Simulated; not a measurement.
Cd2+, configuration [Kr] 4d10.

Method: scalar-relativistic Kohn-Sham, LDA (Slater exchange, Perdew-Wang correlation), spin-polarised, spherical densities, finite nucleus; Fermi nuclear charge, rms radius 4.6087 fm; computed with a radial shooting solver on a logarithmic mesh with Libxc functionals.

Energy parts (hartree):
total: -5588.48846
kinetic: 5813.42437
electron-nucleus: -13484.99070
Hartree: 2231.80991
exchange-correlation: -148.73203

Orbitals (lengths in bohr, moments of r in powers of bohr; r(max) is where P^2 peaks):
| orbital | occ. | eigenvalue (hartree) | r(max) |
|---|---|---|---|
| 1s | 2 | -974.2639 | 0.01970 |
| 2s | 2 | -145.2650 | 0.1114 |
| 2p | 6 | -130.5059 | 0.08900 |
| 3s | 2 | -27.62174 | 0.3243 |
| 3p | 6 | -22.77892 | 0.3173 |
| 3d | 10 | -15.17342 | 0.2655 |
| 4s | 2 | -4.58827 | 0.7946 |
| 4p | 6 | -3.16131 | 0.8445 |
| 4d | 10 | -1.12858 | 0.9799 |
| 4f | 0 | -0.13827 | 6.418 |
| 5s | 0 | -0.79565 | 2.137 |
| 5p | 0 | -0.54096 | 2.557 |
| 5d | 0 | -0.25557 | 4.054 |

The highest occupied level is 4d at -30.710 eV. Summed over all electrons, <r^2> = 29.60 bohr^2, which gives a Langevin (diamagnetic) susceptibility term of -23.4 x 10^-6 cm^3/mol. The electron density at the nucleus is 1.63e+05 e/bohr^3 (large components only).

Timing: the calculation behind this took 5 s of wall time on one thread (processor not recorded).
